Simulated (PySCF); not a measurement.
Spectra and structures to be paired. Computed, not measured: TDDFT PBE0/def2-SVPD, vertical, gas phase, core orbitals frozen in the response in PySCF 2.14.0, density-fitted response routines. Geometries: GFN2-xTB; one conformer of each isolated species. Triplets are in the Tamm–Dancoff approximation.

A. `CC(F)(F)OC1CC1`
B. `C(/C(F)=O)=C/CC`
C. `C(n1nccc1)CC`
D. `Cc1cc(F)ccc1N`
E. `C=C(C=O)[SiH]([SiH3])[SiH3]`

Lowest singlet levels (six at most, fewer where fewer were computed) with oscillator strengths:

1. 3.64 eV (f 0.001); 4.86 eV (f 0.061); 5.28 eV (f 0.002); 5.72 eV (f 0.000); 6.20 eV (f 0.138); 6.30 eV (f 0.009); T1 3.13 eV
2. 7.90 eV (f 0.009); 8.30 eV (f 0.007); 8.44 eV (f 0.007); 8.50 eV (f 0.002); 8.61 eV (f 0.017); 8.92 eV (f 0.013); T1 7.76 eV
3. 4.68 eV (f 0.062); 5.33 eV (f 0.009); 5.65 eV (f 0.106); 5.99 eV (f 0.002); 6.26 eV (f 0.001); 6.60 eV (f 0.003); T1 3.71 eV
4. 4.96 eV (f 0.001); 5.87 eV (f 0.311); 6.95 eV (f 0.001); 7.10 eV (f 0.007); 7.46 eV (f 0.043); 7.70 eV (f 0.003); T1 3.58 eV
5. 6.50 eV (f 0.124); 6.76 eV (f 0.039); 6.80 eV (f 0.008); 6.92 eV (f 0.023); 7.01 eV (f 0.026); 7.49 eV (f 0.024); T1 4.74 eV

Question: Which spectrum belongs to which structure?

Answer: 1 = E, 2 = A, 3 = D, 4 = B, 5 = C.
- A: S1 at 7.90 eV, HOMO→LUMO (86%), HOMO→LUMO+1 (12%); Löwdin shares by element: HOMO carbon 57% or more, oxygen 27% (atoms not listed hold the other 16%); LUMO carbon 40% or more (atoms not listed hold the other 60%); HOMO -8.17 and LUMO 0.87 eV.
- B: S1 at 4.96 eV, HOMO-1→LUMO (93%); Löwdin shares by element: HOMO carbon 68% or more, oxygen 10% (atoms not listed hold the other 21%); LUMO carbon 65% or more, oxygen 16% (atoms not listed hold the other 19%); HOMO -8.35 and LUMO -1.99 eV.
- C: S1 at 6.50 eV, HOMO→LUMO (64%), HOMO-1→LUMO (24%); Löwdin shares by element: HOMO carbon 50% or more, nitrogen 29% (atoms not listed hold the other 21%); LUMO nitrogen 33%, carbon 28% or more (atoms not listed hold the other 39%); HOMO -7.11 and LUMO 0.37 eV.
- D: S1 at 4.68 eV, HOMO→LUMO (91%); Löwdin shares by element: HOMO carbon 40% or more, nitrogen 24% (atoms not listed hold the other 36%); LUMO carbon 71% or more (atoms not listed hold the other 29%); HOMO -5.88 and LUMO -0.25 eV.
- E: S1 at 3.64 eV, HOMO→LUMO (95%); Löwdin shares by element: HOMO oxygen 48%, carbon 25% or more, hydrogen 8% or more (atoms not listed hold the other 18%); LUMO carbon 66%, oxygen 22%; HOMO -7.78 and LUMO -2.24 eV; point group Cs, 1 of its 6 listed states under f = 0.0005.

Cost: 5 timed runs behind this (TDDFT PBE0/def2-SVPD; inputs of 14 to 18 atoms) took 31 s to 2.3 min of wall time each (median 55 s), on one thread of various Arm Neoverse and Intel Xeon processors (where recorded). Some hosts were shared with other jobs.
